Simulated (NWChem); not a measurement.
```
           SMILES  formula  geometry optimised at
-  --------------  -------  ---------------------
A      [I][Hg][I]     HgI2          PBE0/def2-SVP
B      [OH][SnH3]    SnH4O          PBE0/def2-SVP
C  [OH][SnH2][Cl]  SnH3OCl          PBE0/def2-SVP
D      [I][Be][I]     BeI2          PBE0/def2-SVP
```

### Question
Rank by vertical ionisation energy (ΔSCF), lowest first, as NWChem gives it at CAM-B3LYP/def2-SVP; def2 core potentials past Kr. Flexible species stand in one conformer each, which need not be the lowest.

### Answer
A (9.82 eV), D (10.08 eV), B (10.52 eV), C (10.87 eV)
